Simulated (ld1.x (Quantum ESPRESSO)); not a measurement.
# Cutoff test, neptunium, TM

| Item | Value |
| --- | --- |
| Element | neptunium |
| Generator | ld1.x (Quantum ESPRESSO) 7.5 |
| Type | norm-conserving Troullier–Martins (Kleinman–Bylander form) |
| Functional | LDA (PZ) |
| Relativity | scalar-relativistic |
| Frozen core | [Xe] 4f14 5d10 6s2 |
| Valence charge | 13 |
| Reference configuration | 5f4 6p6 6d1 7s2 7p0 |
| Partial waves | 6p (bound): rc 2.70 bohr; 6d (bound): rc 2.25 bohr; 5f (bound): rc 1.80 bohr; 7s (bound): rc 3.70 bohr |
| Local potential | the s channel |
| Core correction | none |

The pseudo-atom Hamiltonian at the reference potential is diagonalised in spherical Bessel functions j_l(qr) that vanish at 20 bohr, with q² up to the cutoff. All-electron valence levels (Ry): 6p -1.7732, 7p -0.0891, 6d -0.1779, 5f -0.3241, 7s -0.3292.

How do the lowest levels (Ry) of each channel move with the cutoff, and are there ghosts?

```json
{"cutoff (Ry)": "8", "p #1": "-1.7613", "p #2": "-0.0724", "p #3": "0.0575", "d #1": "-0.1725", "f #1": "0.0974", "s #1": "-0.3287", "s #2": "0.0006", "Σ f·Δε (mRy)": "1763.5"}
{"cutoff (Ry)": "15", "p #1": "-1.7715", "p #2": "-0.0725", "p #3": "0.0575", "d #1": "-0.1770", "f #1": "0.0974", "s #1": "-0.3291", "s #2": "0.0005", "Σ f·Δε (mRy)": "1697.0"}
{"cutoff (Ry)": "21", "p #1": "-1.7731", "p #2": "-0.0725", "p #3": "0.0575", "d #1": "-0.1777", "f #1": "0.0973", "s #1": "-0.3292", "s #2": "0.0005", "Σ f·Δε (mRy)": "1686.7"}
{"cutoff (Ry)": "35", "p #1": "-1.7732", "p #2": "-0.0725", "p #3": "0.0575", "d #1": "-0.1778", "f #1": "0.0972", "s #1": "-0.3292", "s #2": "0.0005", "Σ f·Δε (mRy)": "1685.2"}
{"cutoff (Ry)": "50", "p #1": "-1.7732", "p #2": "-0.0725", "p #3": "0.0575", "d #1": "-0.1778", "f #1": "-0.0566", "s #1": "-0.3292", "s #2": "0.0005", "Σ f·Δε (mRy)": "1069.8"}
{"cutoff (Ry)": "70", "p #1": "-1.7732", "p #2": "-0.0725", "p #3": "0.0575", "d #1": "-0.1778", "f #1": "-0.2996", "s #1": "-0.3292", "s #2": "0.0005", "Σ f·Δε (mRy)": "97.8"}
{"cutoff (Ry)": "90", "p #1": "-1.7732", "p #2": "-0.0725", "p #3": "0.0575", "d #1": "-0.1778", "f #1": "-0.3230", "s #1": "-0.3292", "s #2": "0.0005", "Σ f·Δε (mRy)": "4.3"}
{"cutoff (Ry)": "120", "p #1": "-1.7732", "p #2": "-0.0725", "p #3": "0.0575", "d #1": "-0.1778", "f #1": "-0.3240", "s #1": "-0.3292", "s #2": "0.0005", "Σ f·Δε (mRy)": "0.4"}
{"cutoff (Ry)": "400", "p #1": "-1.7732", "p #2": "-0.0725", "p #3": "0.0575", "d #1": "-0.1778", "f #1": "-0.3241", "s #1": "-0.3292", "s #2": "0.0005", "Σ f·Δε (mRy)": "0.0"}
```

Result: no extra level below or beside the all-electron valence levels (p, d, f, s tested); 10 mRy is reached at 90 Ry and 1 mRy at 100 Ry.

Its largest configuration-test error is -681 meV.

The calculation behind this took 3 s on one thread (processor not recorded).
